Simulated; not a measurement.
A set of 12 reactions (group exchange), with CCSD(T)/CBS values in kJ/mol:

```tsv
reaction	ΔE
`C[Si]N` + `CC1=NC1` → `CC1=NC1C` + `N[SiH]`	29.4
`CCCCCCCC#N` + `C=CCCC` → `C=CCCCCCCCC` + `CCC#N`	16.3
`[CH3][GeH]([F])[SiH3]` + `C1CC1` → `[SiH3]C1CC1` + `[CH3][GeH2][F]`	10.3
`FB1CC1[SiH3]` + `FCCCl` → `FCC([SiH3])Cl` + `FB1CC1`	29.3
`C=C(C)BC` + `CCC(=O)O` → `CBCC` + `C=C(C)C(=O)O`	15.9
`FCCCF` + `[SiH3][SnH3]` → `FC[SiH2][SnH3]` + `CCF`	-2.8
`BCI` + `BF` → `BCBF` + HI	-39.0
`[CH3][SnH2]/[CH]=C\F` + `C#C` → `C#[C][SnH2][CH3]` + `C=CF`	-26.5
`[AlH2][CH2]CI` + `CC=N` → `CC(=N)CI` + `[CH3][AlH2]`	-29.7
`[CH3][AlH][SiH2]S` + `C/C=C(\F)SC` → `[CH3][AlH][SiH](C)S` + `C=C(F)SC`	-29.6
`O[SiH2][AsH2]` + `C=CC(=C)O` → `C=C[SiH2][AsH2]` + `C=C(O)O`	123.2
`CC[O][Ga]([CH3])[F]` + `[SH][GeH3]` → `[CH3][GeH2][SH]` + `C[O][Ga]([CH3])[F]`	-13.9
```

Program: an electronic-structure code. Geometries: PBE0-D4/def2-TZVP. ΔE: electronic, gas phase. CBS: MP2 limit from def2 TZ/QZ plus the TZ coupled-cluster correction, frozen cores. This one scheme is used for every species. Double bonds are as drawn, so ΔE can hold a change between cis and trans. Functionals use def2-TZVPP. B3LYP here is the variant with VWN-RPA as its local correlation; programs differ in this. Elements past krypton have def2 core potentials. For As, Ga, Ge, I, Sn outer-core shells are correlated without core-valence functions, which leaves a few kJ/mol of doubt a bond. Scalar relativity is left out up to krypton. One conformer a species, not always the lowest. Close contacts that the SMILES don't draw, and that count in the energies: I···B 2.50 Å in `BCI`.

Give the mean, mean absolute and largest difference (level minus CCSD(T)/CBS, kJ/mol) for: PBE-D4, r2SCAN-D4, PBE0-D4, B3LYP-D4, ωB97M-V, PBE, r2SCAN, PBE0, HF/def2-TZVPP, MP2/def2-TZVPP, CCSD/def2-TZVPP, HF/def2-QZVPP, MP2/def2-QZVPP, CCSD/CBS(def2). (Estimate.)

Computed: 
| level | mean | mean absolute | largest |
| --- | --- | --- | --- |
| PBE-D4 | -1.2 | 4.4 | -15.8 |
| r2SCAN-D4 | -1.4 | 3.1 | -11.9 |
| PBE0-D4 | -1.4 | 3.4 | -14.0 |
| B3LYP-D4 | -1.2 | 2.8 | -8.8 |
| ωB97M-V | -2.5 | 3.1 | -13.1 |
| PBE | 0.1 | 5.3 | -15.4 |
| r2SCAN | -0.9 | 3.6 | -12.1 |
| PBE0 | -0.2 | 4.8 | -13.5 |
| HF/def2-TZVPP | 0.7 | 8.6 | -24.0 |
| MP2/def2-TZVPP | -1.0 | 2.3 | -6.0 |
| CCSD/def2-TZVPP | -0.8 | 2.6 | -10.4 |
| HF/def2-QZVPP | 0.8 | 8.6 | -23.4 |
| MP2/def2-QZVPP | -0.5 | 2.5 | -6.3 |
| CCSD/CBS(def2) | 0.0 | 1.3 | -6.0 |

The largest T1 diagnostic in the set is 0.015, for `N[SiH]` (customary mark 0.02).

CCSD(T)/CBS is a level of theory with its own doubt, and the functionals carry their triple-zeta basis error, so these figures describe this set and don't rank the functionals.

Wall times of runs on species here (2 to 30 atoms): PBE-D4/def2-TZVPP single point (48 runs), 0.4 to 23 s each on 2 to 5 threads, plus one NVIDIA H100 GPU for 4 of the runs; r2SCAN-D4/def2-TZVPP single point (48 runs), 0.65 to 24 s each on 2 to 5 threads, plus one NVIDIA H100 GPU for 4 of the runs; MP2/def2-QZVPP single point (41 runs), 3.4 to 54 s each on 2 to 5 threads, plus one NVIDIA H100 GPU for 7 of the runs; PBE0-D4/def2-TZVP vibrational analysis (31 runs), 2.1 s to 3.2 min each on 2 to 4 threads, plus one NVIDIA H100 GPU for one of the runs. They ran on various AMD EPYC, Arm Neoverse and Intel Xeon processors (where recorded). Some hosts and some GPUs were shared with other jobs. The program was a development build.
